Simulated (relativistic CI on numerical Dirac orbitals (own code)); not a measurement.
Inner-shell lines of Th LXXVI

These numbers are calculated, not measured: Dirac-Coulomb-Breit CI, KLI orbitals optimised for each configuration, QED by a radiative potential, unscaled Slater integrals (own radial code, finite nucleus).

CI space (outside the closed core 1s2 2s2): 2p6 3s2 3p3, 2p5 3s2 3p3 3d, 2p5 3s2 3p3 4s, 2p5 3s2 3p3 4d, 2p6 3s 3p4, 2p5 3s 3p4 4s. Levels of other configurations are missing.

The table holds the strongest lines. The upper levels have an inner-shell vacancy. Auger decay, open to those above the ionisation limit, is not computed, and radiative decays to configurations outside the model are missing too. Absolute energies can be off by a few tenths of a per cent, so close lines can change order. LS names give the leading component, which can be well under half, for lower levels too. Brackets number the levels in order of energy.

```csv
λ (Å),Upper,Lower,A (s⁻¹),gA (s⁻¹)
0.904513,2p5 3s2 3p3 3d 2F_7/2 [93],2p6 3s2 3p3 2D°_5/2 [3],9.57e+14,7.66e+15
0.904278,2p5 3s2 3p3 3d 2D_5/2 [35],2p6 3s2 3p3 2P°_3/2 [1],1.67e+15,1.00e+16
0.903993,2p5 3s2 3p3 3d 4P_5/2 [90],2p6 3s2 3p3 4S°_3/2 [2],2.36e+15,1.41e+16
0.902847,2p5 3s2 3p3 3d 2D_5/2 [139],2p6 3s2 3p3 2P°_3/2 [8],3.78e+15,2.27e+16
0.902776,2p5 3s2 3p3 3d 2D_5/2 [37],2p6 3s2 3p3 2P°_3/2 [1],3.64e+15,2.18e+16
0.902635,2p5 3s2 3p3 3d 2F_7/2 [104],2p6 3s2 3p3 2D°_5/2 [3],2.61e+15,2.09e+16
0.902452,2p5 3s2 3p3 3d 2P_3/2 [38],2p6 3s2 3p3 2P°_3/2 [1],5.71e+15,2.28e+16
0.902394,2p5 3s2 3p3 3d 2P_1/2 [112],2p6 3s2 3p3 2P°_1/2 [4],5.79e+15,1.16e+16
0.902287,2p5 3s2 3p3 3d 4P_5/2 [102],2p6 3s2 3p3 4S°_3/2 [2],1.80e+15,1.08e+16
0.902123,2p5 3s2 3p3 3d 2P_1/2 [39],2p6 3s2 3p3 2P°_3/2 [1],5.50e+15,1.10e+16
0.9021,2p5 3s2 3p3 3d 2D_3/2 [113],2p6 3s2 3p3 2P°_1/2 [4],5.42e+15,2.17e+16
0.901791,2p5 3s2 3p3 3d 2D_5/2 [109],2p6 3s2 3p3 2D°_5/2 [3],5.07e+15,3.04e+16
0.901617,2p5 3s2 3p3 3d 4P_3/2 [105],2p6 3s2 3p3 4S°_3/2 [2],4.87e+15,1.95e+16
0.901577,2p5 3s2 3p3 3d 2P_3/2 [110],2p6 3s2 3p3 2D°_5/2 [3],5.08e+15,2.03e+16
0.901471,2p5 3s2 3p3 3d 2P_3/2 [140],2p6 3s2 3p3 2P°_3/2 [8],5.62e+15,2.25e+16
0.901309,2p5 3s2 3p3 3d 4P_1/2 [106],2p6 3s2 3p3 4S°_3/2 [2],5.40e+15,1.08e+16
0.900614,2p5 3s2 3p3 3d 2P_1/2 [143],2p6 3s2 3p3 2P°_3/2 [8],4.76e+15,9.51e+15
0.900239,2p5 3s2 3p3 3d 2D_5/2 [144],2p6 3s2 3p3 2P°_3/2 [8],2.07e+15,1.24e+16
0.900087,2p5 3s2 3p3 3d 2F_7/2 [115],2p6 3s2 3p3 2D°_5/2 [3],1.59e+15,1.28e+16
0.730713,2p5 3s2 3p3 3d 2F_7/2 [202],2p6 3s2 3p3 2D°_5/2 [3],2.86e+15,2.29e+16
0.730586,2p5 3s2 3p3 3d 2D_3/2 [149],2p6 3s2 3p3 2P°_3/2 [1],3.60e+15,1.44e+16
0.730557,2p5 3s2 3p3 3d 4P_3/2 [200],2p6 3s2 3p3 4S°_3/2 [2],3.06e+15,1.22e+16
0.730345,2p5 3s2 3p3 3d 2D_5/2 [150],2p6 3s2 3p3 2P°_3/2 [1],3.78e+15,2.27e+16
0.730339,2p5 3s2 3p3 3d 2F_5/2 [201],2p6 3s2 3p3 4S°_3/2 [2],1.82e+15,1.09e+16
0.730247,2p5 3s2 3p3 3d 4P_1/2 [151],2p6 3s2 3p3 2P°_3/2 [1],3.86e+15,7.72e+15
0.729843,2p5 3s2 3p3 3d 4P_1/2 [355],2p6 3s2 3p3 2P°_3/2 [8],3.64e+15,7.29e+15
0.729728,2p5 3s2 3p3 3d 2D_5/2 [205],2p6 3s2 3p3 2D°_5/2 [3],2.00e+15,1.20e+16
0.72944,2p5 3s2 3p3 3d 2D_5/2 [356],2p6 3s2 3p3 2P°_3/2 [8],3.81e+15,2.29e+16
0.729311,2p5 3s2 3p3 3d 2D_3/2 [357],2p6 3s2 3p3 2P°_3/2 [8],3.77e+15,1.51e+16
0.729085,2p5 3s2 3p3 3d 2D_5/2 [205],2p6 3s2 3p3 4S°_3/2 [2],1.67e+15,1.00e+16
0.728551,2p5 3s2 3p3 3d 2F_7/2 [210],2p6 3s2 3p3 2D°_5/2 [3],9.67e+14,7.74e+15
0.695488,2p5 3s2 3p3 4d 2F_7/2 [332],2p6 3s2 3p3 2D°_5/2 [3],1.12e+15,8.99e+15
0.695272,2p5 3s2 3p3 4d 2D_5/2 [333],2p6 3s2 3p3 2D°_5/2 [3],1.69e+15,1.01e+16
0.695169,2p5 3s2 3p3 4d 2P_3/2 [334],2p6 3s2 3p3 2D°_5/2 [3],2.07e+15,8.28e+15
0.584182,2p5 3s2 3p3 4d 2D_5/2 [439],2p6 3s2 3p3 2P°_3/2 [1],1.41e+15,8.46e+15
```

The calculation behind this took 1.1 s of wall time on one thread (processor not recorded).
